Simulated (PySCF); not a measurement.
PySCF input (TPSS/def2-TZVPD):

```python
from pyscf import gto, scf, dft

mol = gto.M(
    atom='''
    Mg    0.76862717    0.74646260    1.00834911
    Cl    0.69058726   -0.01949835   -1.26968230
    Cl   -1.23314762   -0.50741643    0.55790645
    ''',
    basis='def2-tzvpd',
    charge=0,
    spin=2,
    verbose=4,
)

mf = dft.UKS(mol, xc='tpss').density_fit(auxbasis='def2-universal-jkfit')
mf.grids.level = 3
mf.conv_tol = 1e-9
mf.max_cycle = 100
mf.max_memory = 1500
mf.kernel()
if not mf.converged:
    mf = mf.newton()
    mf.kernel(mf.make_rdm1())
for _ in range(2):
    mo, _, stable, _ = mf.stability(return_status=True)
    if stable:
        break
    mf.kernel(mf.make_rdm1(mo, mf.mo_occ))
mf.analyze()
```

Output:

```
PySCF version 2.14.0

[INPUT] verbose = 4
[INPUT] num. atoms = 3
[INPUT] num. electrons = 46
[INPUT] charge = 0
[INPUT] spin (= nelec alpha-beta = 2S) = 2
[INPUT] symmetry False subgroup None
[INPUT] Mole.unit = angstrom
[INPUT] Symbol           X                Y                Z      unit          X                Y                Z       unit  Magmom
[INPUT]  1 Mg     0.768627170000   0.746462600000   1.008349110000 AA    1.452494843200   1.410609876231   1.905503655849 Bohr   0.0
[INPUT]  2 Cl     0.690587260000  -0.019498350000  -1.269682300000 AA    1.305020786514  -0.036846541381  -2.399351812208 Bohr   0.0
[INPUT]  3 Cl    -1.233147620000  -0.507416430000   0.557906450000 AA   -2.330311272959  -0.958878083805   1.054290393628 Bohr   0.0

nuclear repulsion = 146.471889724803
number of shells = 45
number of NR pGTOs = 200
number of NR cGTOs = 127
basis = def2-tzvpd
ecp = {}

******** <class 'pyscf.df.df_jk.DFUKS'> ********
method = DFUKS
initial guess = minao
damping factor = 0
level_shift factor = 0
DIIS = <class 'pyscf.scf.diis.CDIIS'>
diis_start_cycle = 1
diis_space = 8
diis_damp = 0
SCF conv_tol = 1e-09
SCF conv_tol_grad = None
SCF max_cycles = 100
direct_scf = False
number electrons alpha = 24  beta = 22
XC library pyscf.dft.libxc version 7.1.2
    S. Lehtola, C. Steigemann, M. J. T. Oliveira, and M. A. L. Marques,  SoftwareX 7, 1–5 (2018)
XC functionals = tpss
    J. Tao, J. P. Perdew, V. N. Staroverov, and G. E. Scuseria,  Phys. Rev. Lett. 91, 146401 (2003)
    J. P. Perdew, J. Tao, V. N. Staroverov, and G. E. Scuseria,  J. Chem. Phys. 120, 6898 (2004)
    J. Tao, J. P. Perdew, V. N. Staroverov, and G. E. Scuseria,  Phys. Rev. Lett. 91, 146401 (2003)
    J. P. Perdew, J. Tao, V. N. Staroverov, and G. E. Scuseria,  J. Chem. Phys. 120, 6898 (2004)
radial grids:
    Treutler-Ahlrichs [JCP 102, 346 (1995); DOI:10.1063/1.469408] (M4) radial grids

becke partition: Becke, JCP 88, 2547 (1988); DOI:10.1063/1.454033
pruning grids: <function nwchem_prune>
grids dens level: 3
symmetrized grids: False
atomic radii adjust function: <function treutler_atomic_radii_adjust>
small_rho_cutoff = 0
Set gradient conv threshold to 3.16228e-05
tot grids = 56344
init E= -1120.64415781181
  alpha nocc = 24  HOMO = -0.135712839579281  LUMO = -0.0428099527145898
  beta  nocc = 22  HOMO = -0.33491978720279  LUMO = -0.294760682692029

WARN: HOMO -0.135712839579281 >= LUMO -0.294760682692029

cycle= 1 E= -1120.5659178  delta_E= 0.0782  |g|= 0.181  |ddm|= 1.13
[...]
WARN: HOMO -0.173000583698169 >= LUMO -0.225851662268415

Extra cycle  E= -1120.58865878317  delta_E= 3.52e-11  |g|= 1.3e-05  |ddm|= 1.71e-05
converged SCF energy = -1120.58865878317  <S^2> = 2.0027964  2S+1 = 3.0018637
uhf_internal: lowest eigs of H = [0.37024233 0.37516285 0.39307841]
<class 'pyscf.df.df_jk.DFUKS'> wavefunction is stable in the internal stability analysis
**** SCF Summaries ****
Total Energy =                       -1120.588658783174196
Nuclear Repulsion Energy =             146.471889724803162
One-electron Energy =                -1842.738354316706364
Two-electron Energy =                  575.677805808729090
Two-electron Coulomb Energy =          648.727685795006209
DFT Exchange-Correlation Energy =      -73.049879986277119
HOMO-LUMO gap [eV] =                    -1.438151100548309
**** MO energy ****
                             alpha | beta                alpha | beta
MO #1   energy= -101.004531978205  | -101.000485369319  occ= 1 | 1
MO #2   energy= -101.004516502922  | -101.000471971535  occ= 1 | 1
MO #3   energy= -46.492257595186   | -46.4902482263738  occ= 1 | 1
MO #4   energy= -9.25335607278332  | -9.25011390554937  occ= 1 | 1
MO #5   energy= -9.25333621740447  | -9.25009577542282  occ= 1 | 1
MO #6   energy= -7.03409758815059  | -7.02425177224199  occ= 1 | 1
MO #7   energy= -7.03406546753205  | -7.02422467002308  occ= 1 | 1
MO #8   energy= -7.02453337850788  | -7.02176128334635  occ= 1 | 1
MO #9   energy= -7.02451941098449  | -7.02174846839285  occ= 1 | 1
MO #10  energy= -7.02239682970538  | -7.02028487849442  occ= 1 | 1
MO #11  energy= -7.02238805626681  | -7.02027732153098  occ= 1 | 1
MO #12  energy= -3.01916773748162  | -3.0156023926694   occ= 1 | 1
MO #13  energy= -1.78101278141264  | -1.77763375372699  occ= 1 | 1
MO #14  energy= -1.77930033871354  | -1.77608930625861  occ= 1 | 1
MO #15  energy= -1.77833651612028  | -1.77403428685593  occ= 1 | 1
MO #16  energy= -0.780853626527222 | -0.757244819518064 occ= 1 | 1
MO #17  energy= -0.746190518879434 | -0.722813473987436 occ= 1 | 1
MO #18  energy= -0.384907369664553 | -0.35681393738928  occ= 1 | 1
MO #19  energy= -0.343465975142568 | -0.321467153054041 occ= 1 | 1
MO #20  energy= -0.317995411695009 | -0.310475387419184 occ= 1 | 1
MO #21  energy= -0.312993277333463 | -0.303359133420987 occ= 1 | 1
MO #22  energy= -0.287953259668141 | -0.280616108457885 occ= 1 | 1
MO #23  energy= -0.273472130967195 | -0.225851662268415 occ= 1 | 0
MO #24  energy= -0.173000583698169 | -0.153860974829612 occ= 1 | 0
MO #25  energy= -0.0613613122406803 | -0.0428533623426391 occ= 0 | 0
MO #26  energy= -0.0393793116279347 | -0.019778154840196 occ= 0 | 0
MO #27  energy= -0.00910429417012537 | -0.00208009686674637 occ= 0 | 0
MO #28  energy= 0.0164675236560598 | 0.0357937217092434 occ= 0 | 0
MO #29  energy= 0.0339193458687658 | 0.0420178579656753 occ= 0 | 0
MO #30  energy= 0.0350107232508053 | 0.0452200372963003 occ= 0 | 0
MO #31  energy= 0.0495170089940479 | 0.0558307595058639 occ= 0 | 0
MO #32  energy= 0.0530519813431347 | 0.0662502947817557 occ= 0 | 0
MO #33  energy= 0.0565426451819134 | 0.0693376772947572 occ= 0 | 0
MO #34  energy= 0.0600574731145745 | 0.0696682568196176 occ= 0 | 0
MO #35  energy= 0.0630455709484196 | 0.0752362180159574 occ= 0 | 0
MO #36  energy= 0.0787802751498294 | 0.0834864652800024 occ= 0 | 0
MO #37  energy= 0.0884384788171521 | 0.096418045577733  occ= 0 | 0
MO #38  energy= 0.090510519697819  | 0.100378575070031  occ= 0 | 0
MO #39  energy= 0.106492149804288  | 0.107109464617034  occ= 0 | 0
MO #40  energy= 0.108186327173922  | 0.116587165916581  occ= 0 | 0
MO #41  energy= 0.142879794085184  | 0.150271691634307  occ= 0 | 0
MO #42  energy= 0.161662170583843  | 0.170285837831719  occ= 0 | 0
MO #43  energy= 0.167637537067612  | 0.170333181017942  occ= 0 | 0
MO #44  energy= 0.175561227869703  | 0.186516735148129  occ= 0 | 0
MO #45  energy= 0.200599909308687  | 0.201092187174564  occ= 0 | 0
MO #46  energy= 0.205469636517787  | 0.218390167606206  occ= 0 | 0
MO #47  energy= 0.219525281920152  | 0.225422075463265  occ= 0 | 0
MO #48  energy= 0.232153812350003  | 0.241871369528146  occ= 0 | 0
MO #49  energy= 0.23738172242133   | 0.243441623639237  occ= 0 | 0
MO #50  energy= 0.242602416682624  | 0.248425621286485  occ= 0 | 0
MO #51  energy= 0.245177861007247  | 0.254447205846826  occ= 0 | 0
MO #52  energy= 0.24645129953213   | 0.258688793053233  occ= 0 | 0
MO #53  energy= 0.264493319746723  | 0.276149461741907  occ= 0 | 0
MO #54  energy= 0.288094038550723  | 0.297895871786399  occ= 0 | 0
MO #55  energy= 0.32564761393683   | 0.338928014822159  occ= 0 | 0
MO #56  energy= 0.368621336213529  | 0.38174356153803   occ= 0 | 0
MO #57  energy= 0.373069288860429  | 0.382215386183505  occ= 0 | 0
MO #58  energy= 0.447466725064665  | 0.462641999766881  occ= 0 | 0
MO #59  energy= 0.456503246330435  | 0.464221486301374  occ= 0 | 0
MO #60  energy= 0.480751157404352  | 0.48739374515594   occ= 0 | 0
MO #61  energy= 0.50724725380204   | 0.520094592288066  occ= 0 | 0
MO #62  energy= 0.510540295288228  | 0.521774053134684  occ= 0 | 0
MO #63  energy= 0.542581495154524  | 0.551987908278481  occ= 0 | 0
MO #64  energy= 0.544917720765998  | 0.557437839596771  occ= 0 | 0
MO #65  energy= 0.561189884917748  | 0.577333262241151  occ= 0 | 0
MO #66  energy= 0.566980135187311  | 0.583226241251831  occ= 0 | 0
MO #67  energy= 0.568894885140298  | 0.584431037542098  occ= 0 | 0
MO #68  energy= 0.574499652107877  | 0.584620199148681  occ= 0 | 0
MO #69  energy= 0.574839948903262  | 0.587005005645897  occ= 0 | 0
MO #70  energy= 0.583905285831235  | 0.600364399250166  occ= 0 | 0
MO #71  energy= 0.608890041242519  | 0.625324980168115  occ= 0 | 0
MO #72  energy= 0.620424484044862  | 0.634829242455807  occ= 0 | 0
MO #73  energy= 0.647370228626862  | 0.656373563922154  occ= 0 | 0
MO #74  energy= 0.673323875664534  | 0.684586009473919  occ= 0 | 0
MO #75  energy= 0.677406348458366  | 0.695754036054556  occ= 0 | 0
MO #76  energy= 0.750317434618434  | 0.768116177225149  occ= 0 | 0
MO #77  energy= 0.777175909152206  | 0.788104369217984  occ= 0 | 0
MO #78  energy= 0.798060580495885  | 0.807080816522369  occ= 0 | 0
MO #79  energy= 0.972802902582085  | 0.986037439580496  occ= 0 | 0
MO #80  energy= 1.11847699687339   | 1.12901372746049   occ= 0 | 0
MO #81  energy= 1.72318385018587   | 1.74196195684866   occ= 0 | 0
MO #82  energy= 1.75474157637947   | 1.75680251982562   occ= 0 | 0
MO #83  energy= 1.78312903517594   | 1.80055028112213   occ= 0 | 0
MO #84  energy= 1.83512341936204   | 1.84081868690746   occ= 0 | 0
MO #85  energy= 1.83739481193555   | 1.84819060996843   occ= 0 | 0
MO #86  energy= 1.88808147636456   | 1.89692895969749   occ= 0 | 0
MO #87  energy= 1.8940570590971    | 1.89890689354588   occ= 0 | 0
MO #88  energy= 1.89483917334031   | 1.90665560906464   occ= 0 | 0
MO #89  energy= 1.90586041954233   | 1.91484882567946   occ= 0 | 0
MO #90  energy= 1.91820694774302   | 1.94095979744273   occ= 0 | 0
MO #91  energy= 1.92250082789508   | 1.94482219561508   occ= 0 | 0
MO #92  energy= 1.95280366284523   | 1.96188696108615   occ= 0 | 0
MO #93  energy= 1.96402392515626   | 1.98090477550243   occ= 0 | 0
MO #94  energy= 2.00494629731321   | 2.03234324287002   occ= 0 | 0
MO #95  energy= 2.02308083562157   | 2.0471703220079    occ= 0 | 0
MO #96  energy= 2.03124095266283   | 2.05038615629854   occ= 0 | 0
MO #97  energy= 2.03884745512021   | 2.05880172022894   occ= 0 | 0
MO #98  energy= 2.03907923504206   | 2.06182616424222   occ= 0 | 0
MO #99  energy= 2.04312372158833   | 2.06557488661923   occ= 0 | 0
MO #100 energy= 2.05756023322606   | 2.06982977222909   occ= 0 | 0
MO #101 energy= 2.06713591235153   | 2.0826260005848    occ= 0 | 0
MO #102 energy= 2.10555854672346   | 2.12886064600673   occ= 0 | 0
MO #103 energy= 2.11351028391111   | 2.13112761265476   occ= 0 | 0
MO #104 energy= 2.11573867527456   | 2.13984813611256   occ= 0 | 0
```
